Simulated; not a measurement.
Reactions of CH$_{4}$AlFSe (`C[Se][AlH][F]`).

Program: an electronic-structure code. Geometries: PBE0-D4/def2-TZVP. ΔE: electronic, gas phase. CBS: MP2 limit from def2 TZ/QZ plus the TZ coupled-cluster correction, frozen cores. This one scheme is used for every species. For Br, Ge, Se outer-core shells are correlated without core-valence functions, which leaves a few kJ/mol of doubt a bond. Scalar relativity is left out up to krypton. Each species was taken in one conformer, which may not be the lowest. Close contacts that the SMILES don't draw, and that count in the energies: Al···F 1.96 Å in `FC[S][AlH][F]`.

```csv
reaction,CCSD(T)/CBS(def2) (eV)
`C[Se][AlH][F]` + `C1N[SiH2]1` → `C[SiH]1CN1` + `[F][AlH][SeH]`,?
`C[Se][AlH][F]` + `C[SiH2]B(F)F` → `C[SiH2][AlH][F]` + `C[Se]B(F)F`,0.43
`C[Se][AlH][F]` + `CN[SiH3]` → `C[N]([SiH3])[AlH][F]` + `C[SeH]`,?
`C[Se][AlH][F]` + `FCS` → `FC[S][AlH][F]` + `C[SeH]`,-0.11
`C[Se][AlH][F]` + `[F][GeH2][Br]` → `C[Se][GeH2][F]` + `[F][AlH][Br]`,-0.31
`C[Se][AlH][F]` + `C#N` → `C[Se]C#N` + `[F][AlH2]`,1.50
`C[Se][AlH][F]` + `BS[SiH3]` → `[F][AlH][S][SiH3]` + `B[Se]C`,-0.13
`C[Se][AlH][F]` + H₂Se → `[F][AlH][SeH]` + `C[SeH]`,-0.06
`C[Se][AlH][F]` + `C[SiH2]S[SiH](Cl)Cl` → `C[Se][Al]([F])[Cl]` + `C[SiH2]S[SiH2]Cl`,?
`C[Se][AlH][F]` + `C[SiH](C)[AlH2]` → `C[Se][AlH2]` + `C[Si](C)(F)[AlH2]`,0.52
```

Task: Fill in the missing values. (An estimate is asked.)

Result: Computed: `C[Se][AlH][F]` + `C1N[SiH2]1` → `C[SiH]1CN1` + `[F][AlH][SeH]`: -0.60 eV; `C[Se][AlH][F]` + `CN[SiH3]` → `C[N]([SiH3])[AlH][F]` + `C[SeH]`: +0.18 eV; `C[Se][AlH][F]` + `C[SiH2]S[SiH](Cl)Cl` → `C[Se][Al]([F])[Cl]` + `C[SiH2]S[SiH2]Cl`: -0.60 eV.

Largest T1 diagnostic: 0.014, for `BS[SiH3]`.

Wall times of runs on species here (3 to 13 atoms): PBE0-D4/def2-TZVP relaxation (28 runs), 1.3 s to 2 min each on 2 to 4 threads, plus one NVIDIA H100 GPU for one of the runs; PBE0-D4/def2-TZVP vibrational analysis (24 runs), 3 s to 3.6 min each on 2 to 4 threads. They ran on various AMD EPYC, Arm Neoverse and Intel Xeon processors (where recorded). Some hosts and some GPUs were shared, so the times are rough. The program was a development build.
